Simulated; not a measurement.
Results of a calculation; reference values are marked as such.
Species: the calcium ion Ca+. Configuration: [Ne] 3s1 3p6 4s1 5s1 (not the ground configuration). Level of theory: scalar-relativistic Kohn-Sham, exchange-only r2SCAN, spin-polarised, spherical densities, finite nucleus; open shells are filled with parallel spins first; meta-GGA in the generalised Kohn-Sham scheme; Fermi nuclear charge, rms radius 3.4776 fm (a radial shooting solver on a logarithmic mesh with Libxc functionals).

Normalised radial functions P(r) = r R(r), r in bohr:

r          2p up    4s up
0.003355  0.0030   0.0217
0.004475  0.0052   0.0282
0.005969  0.0090   0.0363
0.007961  0.0154   0.0464
0.01062   0.0265   0.0583
0.01416   0.0452   0.0718
0.01889   0.0762   0.0861
0.02519   0.1268   0.0991
0.0336    0.2069   0.1076
0.04481   0.3292   0.1066
0.05977   0.5066   0.0895
0.07972   0.7462   0.0502
0.1063    1.0398  -0.0135
0.1418    1.3506  -0.0937
0.1891    1.6024  -0.1665
0.2523    1.6948  -0.1925
0.3365    1.5494  -0.1331
0.4488    1.1775   0.0189
0.5986    0.7074   0.2101
0.7983    0.3178   0.3228
1.065     0.1015   0.2407
1.42      0.0201  -0.0465
1.894     0.0021  -0.4024
2.526     0.0001  -0.6417
3.37      0.0000  -0.6036
4.494     0.0000  -0.3585
5.994     0.0000  -0.1359
7.995     0.0000  -0.0421
10.66     0.0000  -0.0063
14.22     0.0000  -0.0005
18.97     0.0000  0.0000

2p up: eigenvalue -360.70 eV, 0 radial nodes, <r> = 0.327 bohr, 90 % of the charge inside 0.539 bohr. 4s up: eigenvalue -13.383 eV, 3 radial nodes at r = 0.101, 0.436, 1.37 bohr, <r> = 3.13 bohr, 90 % of the charge inside 4.50 bohr.

Empty levels of this run are not shown, since the potential may be unsettled where no density lies.

Cost: the calculation behind this needed 0.21 s of wall time on one thread (processor not recorded).
